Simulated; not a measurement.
A set of 12 reactions (ligand exchange), with CCSD(T)/CBS values in kJ/mol:

```json
{"reaction": "`CB([SiH3])CF` + `CO[SiH](O)F` → `CO[SiH](F)O[SiH3]` + `CBCF`", "ΔE": "-118.8"}
{"reaction": "`O[B](F)[AlH][F]` + H–F → `[F][AlH][F]` + `OBF`", "ΔE": "-221.8"}
{"reaction": "`B[CH]([AlH2])BN` + `[SiH3][SeH]` → `[AlH2][Se][SiH3]` + `BCBN`", "ΔE": "-79.0"}
{"reaction": "`O/C(F)=[CH]\\[GeH3]` + `BN` → `B[NH][GeH3]` + `C=C(O)F`", "ΔE": "-2.7"}
{"reaction": "`Cl[SiH2]C[SiH2]Cl` + `C=C[SiH](N)Cl` → `C=C[SiH](Cl)N[SiH2]Cl` + `C[SiH2]Cl`", "ΔE": "-58.8"}
{"reaction": "`BF` + `C=CCN` → `BNCC=C` + H–F", "ΔE": "-23.7"}
{"reaction": "`C[SiH2][S][Ti]([Cl])([Cl])[Cl]` + NH₃ → `C[SiH2]N` + `[SH][Ti]([Cl])([Cl])[Cl]`", "ΔE": "41.1"}
{"reaction": "`Cl[SiH2][S][GeH3]` + `CCO` → `CC[O][GeH3]` + `S[SiH2]Cl`", "ΔE": "25.5"}
{"reaction": "`FB(F)C1CC1` + `N=C=O` → `O=C=NB(F)F` + `C1CC1`", "ΔE": "-64.2"}
{"reaction": "`N[SiH2]B(O)Cl` + CH₃NH₂ → `CN[SiH2]N` + `OBCl`", "ΔE": "-89.6"}
{"reaction": "`[BH2][SnH2][OH]` + NH₃ → `[NH2][SnH2][OH]` + BH₃", "ΔE": "-5.3"}
{"reaction": "`C=C=[CH][GeH3]` + `N=C=S` → `S=C=[N][GeH3]` + `C=C=C`", "ΔE": "-50.8"}
```

Gas-phase electronic energies from the program, PBE0-D4/def2-TZVP geometries. CBS: MP2 limit from def2 TZ/QZ plus the TZ coupled-cluster correction, frozen cores. This one scheme is used for every species. Functionals use def2-TZVPP. B3LYP here is the variant with VWN-RPA as its local correlation; programs differ in this. Elements past krypton have def2 core potentials. For Ge, Se, Sn, Ti outer-core shells are correlated without core-valence functions, which leaves a few kJ/mol of doubt a bond. Scalar relativity is left out up to krypton. Each species was taken in one conformer, which may not be the lowest.

**Question.** Give the mean, mean absolute and largest difference (level minus CCSD(T)/CBS, kJ/mol) for: PBE0-D4, B3LYP-D4, ωB97M-V, B2PLYP, PBE, HF/def2-TZVPP, SCS-MP2/def2-TZVPP, CCSD/def2-TZVPP, CCSD(T)/def2-TZVPP, HF/def2-QZVPP, MP2/def2-QZVPP, SCS-MP2/def2-QZVPP, HF/CBS(def2), CCSD/CBS(def2). (An estimate is asked.)

**Answer.** Computed: 
```json
{"level": "PBE0-D4", "mean": "6.0", "mean absolute": "6.8", "largest": "15.5"}
{"level": "B3LYP-D4", "mean": "-1.2", "mean absolute": "2.4", "largest": "-6.7"}
{"level": "ωB97M-V", "mean": "-0.2", "mean absolute": "2.5", "largest": "-8.0"}
{"level": "B2PLYP", "mean": "-3.8", "mean absolute": "5.0", "largest": "-12.2"}
{"level": "PBE", "mean": "8.1", "mean absolute": "9.8", "largest": "24.3"}
{"level": "HF/def2-TZVPP", "mean": "-15.2", "mean absolute": "19.9", "largest": "-31.6"}
{"level": "SCS-MP2/def2-TZVPP", "mean": "-5.2", "mean absolute": "6.3", "largest": "-11.3"}
{"level": "CCSD/def2-TZVPP", "mean": "-2.8", "mean absolute": "4.2", "largest": "-10.9"}
{"level": "CCSD(T)/def2-TZVPP", "mean": "-0.6", "mean absolute": "1.8", "largest": "-4.8"}
{"level": "HF/def2-QZVPP", "mean": "-16.1", "mean absolute": "20.9", "largest": "-34.1"}
{"level": "MP2/def2-QZVPP", "mean": "-2.5", "mean absolute": "3.9", "largest": "-9.9"}
{"level": "SCS-MP2/def2-QZVPP", "mean": "-5.3", "mean absolute": "6.1", "largest": "-12.7"}
{"level": "HF/CBS(def2)", "mean": "-16.3", "mean absolute": "21.1", "largest": "-34.5"}
{"level": "CCSD/CBS(def2)", "mean": "-2.3", "mean absolute": "2.9", "largest": "-7.2"}
```

The largest T1 diagnostic in the set is 0.026, for `[SH][Ti]([Cl])([Cl])[Cl]` (customary mark 0.02).

CCSD(T)/CBS is a level of theory with its own doubt, and the functionals carry their triple-zeta basis error, so these figures describe this set and don't rank the functionals.

Wall-clock times of runs on species here (2 to 14 atoms): PBE0-D4/def2-TZVPP single point (46 runs), 0.15 to 13 s each on 2 to 4 threads, plus one NVIDIA H100 GPU for 3 of the runs; B97M-V/def2-TZVPP single point (40 runs), 0.45 to 21 s each on 2 to 4 threads, plus one NVIDIA H100 GPU for one of the runs; wB97M-V/def2-TZVPP single point (46 runs), 0.55 to 30 s each on 2 to 4 threads, plus one NVIDIA H100 GPU for 3 of the runs; PBE0-D4/def2-TZVP relaxation (46 runs), 0.76 s to 2 min each on 2 to 4 threads, plus one NVIDIA H100 GPU for 4 of the runs; CCSD(T)/def2-QZVPP single point (12 runs), 0.75 s to 4.8 min each on 2 to 4 threads, plus one NVIDIA H100 GPU for 3 of the runs; PBE0-D4/def2-TZVP vibrational analysis (40 runs), 1.2 s to 4.5 min each on 2 to 4 threads, plus one NVIDIA H100 GPU for 2 of the runs. They ran on various AMD EPYC, Arm Neoverse and Intel Xeon processors (where recorded). Some hosts and some GPUs were shared, and the program was a development build.
